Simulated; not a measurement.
Harmonic frequencies (cm⁻¹) at PBE0-D4/def2-TZVP from the program: 66, 144, 159, 175, 352, 488, 510, 717, 840, 888, 936, 944, 999, 1117, 1184, 1199, 1388, 1485, 1486, 1501, 2199, 2200, 2218, 2523, 3043, 3129, 3136.

Each molecule was computed in one conformer, which needn't be the lowest.

Which molecule is it?
A. `BC[SiH2]O`
B. `CB[SiH2]O`
C. `COB[SiH3]`
D. `BO[SiH2]C`

C.

Wall times of runs on species here: PBE0-D4/def2-TZVP vibrational analysis (4 runs), 63 s to 2.7 min each. They ran on 2 threads of various AMD EPYC, Arm Neoverse and Intel Xeon processors. Shared hosts; development build.
